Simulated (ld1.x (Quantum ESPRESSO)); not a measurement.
# Er (Z = 68): PAW pseudisation with PBE, scalar-relativistic reference atom.

- Element: Er
- Generator: ld1.x (Quantum ESPRESSO) 7.5
- Type: PAW
- Functional: PBE
- Relativity: scalar-relativistic
- Frozen core: [Kr] 4d10
- Valence charge: 22
- Reference configuration: 4f12 5s2 5p6 5d0 6s1.5 6p0.5
- Partial waves: 5s (bound): rcut 1.65, rcutus 1.80 bohr; 6s (bound): rcut 1.65, rcutus 1.80 bohr; 5p (bound): rcut 2.10, rcutus 2.65 bohr; 6p (bound): rcut 2.10, rcutus 2.65 bohr; 5d (bound, empty): rcut 2.40, rcutus 2.60 bohr; 5d channel at 0.7 Ry: rcut 2.40, rcutus 2.60 bohr; 4f (bound): rcut 0.70, rcutus 0.80 bohr; 4f channel at 1.5 Ry: rcut 0.70, rcutus 0.80 bohr
- Local potential: all-electron potential smoothed inside 1.30 bohr (lloc = -1)
- Core correction: a·sin(br)/r model core, default radius (ld1.x builds one for every PAW set, though the input has nlcc=.false.)
- Augmentation charge: BESSEL, radius 0.75 bohr

All-electron outer shells of the reference configuration (PBE, scalar-relativistic, ld1.x):

```tsv
shell	level (eV)	outermost node (bohr)	outermost maximum (bohr)
4p	-315.32	0.27	0.49
4d	-166.12	0.25	0.51
5s	-52.66	0.60	1.11
5p	-27.18	0.65	1.28
6s	-4.28	1.52	3.34
4f	-3.91	–	0.51
6p	-1.48	1.86	4.68
5d	-1.46	0.73	2.08
```

What the tests gave:

| Quantity | Value |
| --- | --- |
| Configuration tests | test run stopped at test 6 of 7 (negative rho) |
| Lowest eigenvalue of the overlap operator | -0.64 (p channel); it is negative, so in a basis up to 400 Ry S is not positive definite and the file is unfit for use |

The ghost test of this file was not conclusive. Its overlap operator is not positive definite in a basis up to 400 Ry (lowest eigenvalue p -0.64), so the file is unfit for use: the generalised eigenproblem breaks down once the basis is large enough, and its test numbers describe a broken file.

Generation and tests took about 2.8 s on one core of a shared server CPU.
